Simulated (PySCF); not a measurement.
The aim was a calculation of hydrogen selenide (H₂Se), singlet, geometry from GFN2-xTB with CASSCF(10,8)/6-31G* (PySCF).

Here is a job for PySCF.
```python
from pyscf import gto, scf, mcscf
import numpy

mol = gto.Mole()
mol.atom = '''
    Se   -0.00123714    0.05577584    0.00058697
    H    -1.00711867   -0.97102495   -0.00706038
    H     1.04918136   -0.92535370   -0.01289676
'''
mol.basis = '6-31g*'
mol.verbose = 3
mol.build()

mf = scf.RHF(mol)
mf.kernel()
mc = mcscf.CASSCF(mf, 10, 8)
mc.fix_spin_(ss=0.0)
mc.kernel()
occ = numpy.linalg.eigvalsh(mc.fcisolver.make_rdm1(mc.ci, mc.ncas, mc.nelecas))[::-1]
ss = mc.fcisolver.spin_square(mc.ci, mc.ncas, mc.nelecas)[0]
print('natural occupations', occ.round(4), ' <S^2>', round(ss, 4))
```

Output, abridged:

```
converged SCF energy = -2400.69002121106
CASSCF energy = -2400.77411624724
CASCI E = -2400.77411624724  E(CI) = -15.0453783242606  S^2 = 0.0000000
natural occupations [1.9887 1.9782 1.9634 1.9581 0.0403 0.0333 0.0128 0.0101 0.0097 0.0053]  <S^2> 0.0
```

Task: Diagnose this run.

Result: The numbers of orbitals and electrons are swapped; PySCF takes orbitals first. The run ends without an error, but with the wrong result: -2400.77412 Eh against -2400.73552 Eh for the correct input (-24.22 kcal/mol). Mend: CASSCF(mf, 8, 10).
```diff
 mf.kernel()
-mc = mcscf.CASSCF(mf, 10, 8)
+mc = mcscf.CASSCF(mf, 8, 10)
 mc.fix_spin_(ss=0.0)
```
